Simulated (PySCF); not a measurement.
Correlation energy of Pb (lead, neutral)

[Xe] 4f14 5d10 6s1 6p2 6d1, one real determinant (an excited configuration). Calculation: PySCF 2.14, in aug-cc-pVQZ-DK3 (10s9p7d4f2g, 118 functions); the spin-free X2C one-electron Hamiltonian (Gaussian nucleus). Frozen: [Xe] 4f14 5d10; 4 electrons correlated.

```tsv
level	correlation energy (mhartree)
CCSD	-22.52
(T)	-1.68
CCSD(T)	-24.20
```

Diagnostics: T1 = 0.021, D1 = 0.0543, largest double amplitude 0.273.

The real determinant used has ⟨L²⟩ near 8 against 12 for a pure F term, so it mixes terms. Spin-orbit coupling is strong in this species (close to jj coupling), so the high-spin LS determinant is a model state, not a physical level. The outer electron is Rydberg-like, and this basis confines it to a smaller radius and binds it less than a complete one would. A double-excitation amplitude exceeds 0.15, a sign of near-degeneracy.

Cost of the coupled-cluster step: of the order of 26 core-seconds, for 4 correlated electrons.

Iterations:

```
CC2 = 0
CCSD nocc = (np.int64(4), np.int64(0)), nmo = (79, 79)
frozen orbitals [[0, 1, 2, 3, 4, 5, 6, 7, 8, 9, 10, 11, 12, 13, 14, 15, 16, 17, 18, 19, 20, 21, 22, 23, 24, 25, 26, 27, 28, 29, 30, 31, 32, 33, 34, 35, 36, 37, 38], [0, 1, 2, 3, 4, 5, 6, 7, 8, 9, 10, 11, 12, 13, 14, 15, 16, 17, 18, 19, 20, 21, 22, 23, 24, 25, 26, 27, 28, 29, 30, 31, 32, 33, 34, 35, 36, 37, 38]]
max_cycle = 100
direct = 0
conv_tol = 1e-08
conv_tol_normt = 1e-06
diis_space = 8
diis_start_cycle = 0
Init t2, MP2 energy = -0.0139442266795597
Init E_corr(UCCSD) = -0.013944226742381
cycle = 1  E_corr(UCCSD) = -0.0177073324294553  dE = -0.00376310569  norm(t1,t2) = 0.0410601
cycle = 2  E_corr(UCCSD) = -0.0190022065346145  dE = -0.00129487411  norm(t1,t2) = 0.0260572
cycle = 3  E_corr(UCCSD) = -0.0191777983466509  dE = -0.000175591812  norm(t1,t2) = 0.0271661
cycle = 4  E_corr(UCCSD) = -0.0199992763742135  dE = -0.000821478028  norm(t1,t2) = 0.0310477
cycle = 5  E_corr(UCCSD) = -0.0204224318061097  dE = -0.000423155432  norm(t1,t2) = 0.0166905
cycle = 6  E_corr(UCCSD) = -0.0219640820301004  dE = -0.00154165022  norm(t1,t2) = 0.0138923
cycle = 7  E_corr(UCCSD) = -0.022220681918153  dE = -0.000256599888  norm(t1,t2) = 0.00647192
cycle = 8  E_corr(UCCSD) = -0.0226473345992356  dE = -0.000426652681  norm(t1,t2) = 0.00239732
cycle = 9  E_corr(UCCSD) = -0.0224798997342446  dE = 0.000167434865  norm(t1,t2) = 0.000835863
cycle = 10  E_corr(UCCSD) = -0.0225060430455433  dE = -2.61433113e-05  norm(t1,t2) = 0.000435787
cycle = 11  E_corr(UCCSD) = -0.0225229077268039  dE = -1.68646813e-05  norm(t1,t2) = 0.00016837
cycle = 12  E_corr(UCCSD) = -0.0225221291661273  dE = 7.78560677e-07  norm(t1,t2) = 3.10772e-05
cycle = 13  E_corr(UCCSD) = -0.0225233951197715  dE = -1.26595364e-06  norm(t1,t2) = 1.05248e-05
cycle = 14  E_corr(UCCSD) = -0.0225229952243901  dE = 3.99895381e-07  norm(t1,t2) = 3.12899e-06
cycle = 15  E_corr(UCCSD) = -0.0225229951918273  dE = 3.25627685e-11  norm(t1,t2) = 1.24119e-06
cycle = 16  E_corr(UCCSD) = -0.0225229946224896  dE = 5.6933774e-10  norm(t1,t2) = 6.17507e-07
UCCSD converged
E(UCCSD) = -20877.33033245114  E_corr = -0.02252299462248955
UCCSD(T) correction = -0.00168379474334865
```

The reference is one real determinant that mixes LS terms of this configuration.

Spin-orbit coupling is strong in this species, so the high-spin LS determinant is a model state.
